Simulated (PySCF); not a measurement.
Ranking problems on computed properties.

All species are isolated and taken at one optimised geometry, non-relativistic unless stated. Electronic properties by PySCF.

Dipoles, sizes and rotational constants follow the conformer. The torsions of the flexible species, by atom-mapped SMILES:
- `[CH2:1]=[CH:2][C@@H:3]([CH3:4])[CH2:5][S:6](=[O:7])(=[O:8])[Cl:9]`: C1–C2–C3–C4 120°, C2–C3–C5–S6 177°, C3–C5–S6–O7 93°
- `[CH3:1][CH2:2][S:3][Si@@H:4]([CH2:5][F:6])[CH2:7][SiH3:8]`: C1–C2–S3–Si4 82°, C2–S3–Si4–C5 62°, S3–Si4–C5–F6 166°, S3–Si4–C7–Si8 -62°
- `[cH:1]1[cH:2][n:3]([C@@H:4]2[CH2:5][CH2:6][SiH2:7]2)[cH:8][n:9]1`: C2–N3–C4–C5 -124°
- `[CH:1]#[C:2][CH2:3][C:4](=[CH2:5])[C:6](=[O:7])[OH:8]`: C2–C3–C4–C5 102°, C3–C4–C6–O7 172°, H–O8–C6–C4 179°
- `[O:1]=[CH:2][C:3]1=[CH:4][O:5][CH:6]=[CH:7][CH2:8]1`: O1–C2–C3–C4 180°
- `[F:1][C:2]([F:3])([F:4])/[CH:5]=[P:6]\[N:7]([SiH3:8])[SiH3:9]`: F1–C2–C5–P6 88°, C5–P6–N7–Si8 -54°
- `[CH3:1][CH2:2][CH2:3][Si@@H:4]([Cl:5])[S:6][C:7]([CH3:8])=[S:9]`: C1–C2–C3–Si4 -179°, C2–C3–Si4–Cl5 62°, C3–Si4–S6–C7 173°, Si4–S6–C7–C8 178°
- `[CH:1]#[C:2][C@H:3]([C:4]#[N:5])[CH2:6][SiH2:7][NH:8][CH3:9]`: C2–C3–C6–Si7 64°, C3–C6–Si7–N8 82°, C6–Si7–N8–C9 175°
- `[CH3:1][C:2][CH:3]=[O:4]`: C1–C2–C3–O4 -179°
- `[Cl:1][Si:2]([Cl:3])([Cl:4])[c:5]1[cH:6][cH:7][cH:8][cH:9][cH:10]1`: Cl1–Si2–C5–C6 89°

The conformers of `ClC[C@H]1CCCCCO1` and `C#C[Si@@]1(NC)C=CCN1` aren't listed.

(1) Rank by dipole moment, highest first (PBE0/pcSseg-1 at GFN2-xTB geometries).
A. `C=C[C@@H](C)CS(=O)(=O)Cl`
B. `C#C[C@H](C#N)C[SiH2]NC`
C. `CCC[Si@@H](Cl)SC(C)=S`
D. `FC(F)(F)/C=P\N([SiH3])[SiH3]`
E. `c1cn([C@@H]2CC[SiH2]2)cn1`
F. `CCS[Si@@H](CF)C[SiH3]`
G. `C#CCC(=C)C(=O)O`
H. `O=CC1=COC=CC1`

(2) By how much do the two ends of that ranking differ?

(3) Rank by smallest rotational constant, lowest first (GFN2-xTB).
A. `CCS[Si@@H](CF)C[SiH3]`
B. `c1cn([C@@H]2CC[SiH2]2)cn1`
C. `C[C]C=O` [triplet]
D. `C#C[C@H](C#N)C[SiH2]NC`
E. `FC(F)(F)/C=P\N([SiH3])[SiH3]`

(4) Rank by HOMO energy, highest first (PBE0/pcSseg-1 at GFN2-xTB geometries).
A. `C1OC=CCC=1C=O`
B. `Cc1c(C)[n+](C)nn1C`
C. `C#CCC(=C)C(=O)O`
D. `FC(F)(F)/C=P\N([SiH3])[SiH3]`
E. `CC(S[Si@@H](CCC)Cl)=S`

(5) Rank by HOMO–LUMO gap, lowest first (PBE0/pcSseg-1 at GFN2-xTB geometries).
A. `CCS[Si@@H](CF)C[SiH3]`
B. `Cc1c(C)[n+](C)nn1C`
C. `N(C)[Si@]1(NCC=C1)C#C`
D. `FC(F)(F)/C=P\N([SiH3])[SiH3]`
E. `ClC[C@H]1CCCCCO1`
F. `Cl[Si](Cl)(Cl)c1ccccc1`
G. `C1CC(C=O)=COC=1`

(6) Give the two extremes of that set in kcal/mol.

## Answers

(1) E (4.48 D), A (4.22 D), H (3.02 D), B (2.57 D), C (2.41 D), D (2.23 D), F (1.77 D), G (1.53 D).

(2) By 2.95 D, between `c1cn([C@@H]2CC[SiH2]2)cn1` and `C#CCC(=C)C(=O)O`.

(3) A (0.535 GHz), E (0.619 GHz), D (0.760 GHz), B (0.836 GHz), C (3.919 GHz).

(4) E (-6.52 eV), A (-6.78 eV), D (-7.31 eV), C (-7.83 eV), B (-12.14 eV).

(5) D (5.07 eV), G (5.19 eV), C (6.28 eV), F (6.63 eV), B (6.75 eV), A (6.93 eV), E (8.41 eV).

(6) `FC(F)(F)/C=P\N([SiH3])[SiH3]`: 117 kcal/mol; `ClC[C@H]1CCCCCO1`: 194 kcal/mol.

Run times: 13 timed runs behind this (inputs of 8 to 22 atoms) took 8.9 s to 1.9 min of wall time each (median 48 s), on one thread of various Arm Neoverse and Intel Xeon processors (where recorded). Some hosts were shared with other jobs.
